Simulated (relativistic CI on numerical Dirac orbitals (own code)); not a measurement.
Calculated at this level of theory: Dirac-Coulomb-Breit CI, orbitals from a KLI potential per configuration, a model potential for QED, unscaled Slater integrals (own radial code, finite nucleus).

The strongest absorption lines from the ground level of an ion, among the configurations computed and to levels below about 32300 eV (vacuum wavelength in Å, gf): 0.3939 (0.21), 0.4791 (0.13), 0.4900 (0.87), 0.5021 (0.4), 0.5189 (0.27), 0.6604 (2.2), 0.6767 (0.17), 0.7818 (0.24).

**Question.** Which ion is it?
A. Rg101+
B. Lr95+
C. Lr93+
D. Fr77+

**Answer.** C. Lr93+ has 10 electrons and the ground level 2s2.2p6 1S_0; the strongest line goes to 2s2.2p5.3d 1P°_1. The pattern of lines fixes the number of electrons, and along that sequence the line energies rise steadily with the charge (about as its square where n changes within one kind of shell, about linearly where n is kept but much faster in heavy ions where fine structure, which grows about as Z⁴, sets the gap, and irregularly where shells cross), which fixes Z. Configurations outside the model, such as inner-shell arrays, can give stronger lines. At this charge energies of transitions that change n are usually good to better than 1 %, and those within a shell (Δn = 0) to a few per cent.

LS names give the leading component of a level, which can be under half, so a name can repeat, a term be missing and a line seem to break the LS rules.

Time and hardware: the calculation behind this took 1.3 s on one thread (processor not recorded).
